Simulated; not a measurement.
Geometry optimisation, RHF/def2-SVP.

The input (input.yaml):

```yaml
crystal:
  periodic: [false, false, false]
  atoms:
    - { symbol: Mo, position_ang: [-0.051337, -0.198916, -0.276313] }
    - { symbol: F, position_ang: [-0.243548, 0.016561, 2.679268] }
    - { symbol: Cl, position_ang: [2.982213, -0.39765, -0.382455] }
    - { symbol: Cl, position_ang: [-0.179553, 2.821584, 0.655529] }
    - { symbol: Cl, position_ang: [-2.337821, 0.046415, -0.181963] }
    - { symbol: Cl, position_ang: [0.125464, -2.315303, 0.550886] }
    - { symbol: F, position_ang: [0.285756, 0.348853, -1.976549] }
    - { symbol: O, position_ang: [0.627768, 1.36337, 0.522802] }
    - { symbol: H, position_ang: [3.085982, 0.855005, -0.160149] }
    - { symbol: H, position_ang: [0.126776, 0.85228, 2.617344] }
basis:
  gaussian: { orbitals: def2-SVP }
hamiltonian:
  xc: hf
relax:
  f_tol: 0.03
  max_steps: 50
output:
  orbitals: {}
```

Command:

```bash
$ dft run input.yaml --threads 4 --pin off --max-ram 5120MiB --backend cpu --events-out ev --progress --plain --runs-dir out
```

**Question.** Where does it end, and by what steps?

**Answer.** It did not converge within its limit. After 49 steps the energy has fallen by 0.257 eV; H10 moved furthest, 2.04 Å.

| step | energy less start (eV) | largest force component (eV/Å) | accepted |
| --- | --- | --- | --- |
| 0 | 0.0000 | 0.699 | yes |
| 2 | 0.0523 | 2.248 | no |
| 4 | -0.0173 | 0.847 | yes |
| 6 | -0.0275 | 0.297 | yes |
| 8 | -0.0358 | 0.215 | yes |
| 10 | -0.0406 | 0.080 | yes |
| 12 | -0.0436 | 0.074 | yes |
| 14 | -0.0481 | 0.398 | yes |
| 16 | -0.0485 | 0.544 | no |
| 18 | -0.0577 | 0.137 | yes |
| 20 | -0.0656 | 0.553 | yes |
| 22 | -0.0932 | 1.040 | yes |
| 24 | -0.1140 | 0.452 | yes |
| 26 | -0.1406 | 0.367 | yes |
| 28 | -0.1648 | 0.139 | yes |
| 30 | -0.1730 | 0.131 | yes |
| 32 | -0.1763 | 0.761 | yes |
| 34 | -0.1922 | 0.182 | yes |
| 36 | -0.2018 | 0.454 | yes |
| 38 | -0.2228 | 0.276 | yes |
| 40 | -0.2329 | 0.252 | yes |
| 42 | -0.2416 | 0.355 | yes |
| 44 | -0.2423 | 0.329 | no |
| 46 | -0.2551 | 0.078 | yes |
| 48 | -0.2570 | 0.039 | yes |
| 49 | -0.2573 | 0.043 | yes |

```xyz
10
Properties=species:S:1:pos:R:3
Mo 0.303 0.042 -0.505
F -1.588 0.477 3.528
Cl 3.049 -0.186 -1.623
Cl 0.920 2.313 1.641
Cl -1.884 0.418 0.199
Cl 0.787 -1.651 0.981
F -0.020 -0.535 -2.181
O 1.147 1.528 0.194
H 3.529 0.727 -0.868
H -1.822 0.259 2.683
```

Time of the run: 3.2 min on 4 threads of Arm Neoverse V2, on a shared host, peak memory 0.6 GiB.
